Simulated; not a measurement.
Species: Ac. Configuration: [Rn] 6d0.75 7s2 7d0.25 (fractional occupations, a model configuration). Calculated with a radial shooting solver on a logarithmic mesh with Libxc functionals: scalar-relativistic Kohn-Sham, SCAN, spin-polarised, spherical densities, finite nucleus; open shells are filled with parallel spins first (spin-orbit coupling, left out, can overturn this in heavy ions); meta-GGA in the generalised Kohn-Sham scheme; Fermi nuclear charge, rms radius 5.6697 fm.

Local quantities along the radius. ELF = 1/(1 + alpha^2) is the electron localisation function; alpha = (tau - tau_W)/tau_unif compares the Pauli kinetic energy density with that of the uniform gas (summed over spins); s = |grad rho|/(2 (3 pi^2)^(1/3) rho^(4/3)) is the reduced gradient; r v_xc is r times the local exchange-correlation potential of spin up (hartree bohr, multiplicative part alone); -r V(r) is the screened charge that the Kohn-Sham potential of spin up presents (atomic units). tau is taken from the large components.

r (bohr),ELF,alpha,s,r v_xc,-r V(r)
0.001729,0.999,0.02829,0.7386,-0.2358,88.00
0.002078,0.999,0.03212,0.6989,-0.2639,87.78
0.002518,0.999,0.03755,0.6682,-0.2967,87.52
0.003027,0.998,0.04478,0.6486,-0.3316,87.21
0.003638,0.997,0.05507,0.6382,-0.3696,86.84
0.004409,0.995,0.07095,0.6370,-0.4124,86.38
0.005299,0.991,0.09427,0.6451,-0.4560,85.87
0.00637,0.983,0.1311,0.6620,-0.5026,85.26
0.007718,0.963,0.1948,0.6877,-0.5570,84.52
0.009277,0.918,0.2993,0.7164,-0.6242,83.71
0.01115,0.815,0.4763,0.7392,-0.7249,82.80
0.01351,0.626,0.7727,0.7335,-0.2695,81.13
0.01624,0.434,1.141,0.6696,-0.8828,80.39
0.01952,0.339,1.395,0.5345,-0.6703,78.62
0.02365,0.371,1.302,0.3752,-0.6515,76.74
0.02843,0.509,0.9825,0.2890,-0.6836,74.72
0.03418,0.665,0.7099,0.2905,-1.023,72.74
0.04141,0.742,0.5895,0.3520,-1.085,70.09
0.04978,0.707,0.6439,0.4302,-1.172,67.32
0.05983,0.548,0.9078,0.4765,-0.5657,63.59
0.0725,0.371,1.301,0.4066,-1.132,60.58
0.08714,0.382,1.271,0.2556,-1.050,56.76
0.1047,0.563,0.8812,0.2054,-1.438,53.10
0.1269,0.703,0.6495,0.2916,-1.563,48.78
0.1526,0.652,0.7305,0.4208,-1.477,44.34
0.1834,0.404,1.214,0.4611,-1.703,40.15
0.2222,0.310,1.491,0.2564,-1.373,35.10
0.2671,0.532,0.9378,0.1518,-1.382,30.49
0.321,0.709,0.6406,0.2587,-1.887,26.54
0.389,0.669,0.7036,0.4365,-1.808,22.30
0.4676,0.440,1.129,0.5553,-1.753,18.80
0.562,0.320,1.459,0.4501,-1.446,15.45
0.681,0.509,0.9824,0.3302,-1.300,12.42
0.8186,0.664,0.7108,0.4286,-1.625,10.33
0.9839,0.550,0.9046,0.5872,-0.8793,7.590
1.192,0.382,1.272,0.6305,-1.406,6.449
1.433,0.409,1.203,0.5680,-1.020,4.764
1.723,0.590,0.8342,0.5891,-1.560,4.257
2.087,0.626,0.7731,0.7802,-0.1568,2.027
2.509,0.416,1.184,0.9615,-1.369,2.670
3.016,0.258,1.695,1.018,-0.9661,1.858
3.654,0.325,1.442,0.9664,-0.9354,1.521
4.392,0.548,0.9075,1.141,-0.5294,0.9141
5.279,0.635,0.7577,1.646,-0.7103,0.9727
6.397,0.584,0.8438,2.714,-1.235,1.431
7.689,0.131,2.577,4.772,-0.3910,0.5544
9.242,0.002,25.38,7.765,-0.2497,0.3908
11.2,0.000,60.41,3.123,-0.2922,0.4105
13.46,0.002,20.42,0.4713,-0.2830,0.3771
16.18,0.007,12.11,0.02090,-0.4159,0.4843
19.61,0.012,8.978,0.7286,-0.3639,0.4061
23.57,0.017,7.668,1.284,-0.4193,0.4407
28.33,0.015,8.148,2.830,-0.4716,0.4794
34.32,0.006,13.29,6.352,-0.3614,0.3631
41.26,0.001,33.80,14.40,-0.2053,0.2056

On this mesh the ELF has minima near r = 0.020, 0.072, 0.22, 0.56, 1.2, 3.0 bohr, which separate the shells, and maxima near 0.041 (0.74), 0.13 (0.70), 0.32 (0.71), 0.82 (0.66), 2.1 (0.63), 5.3 (0.64).

Time and hardware: the run behind this took 0.64 s of wall time on one thread (processor not recorded).
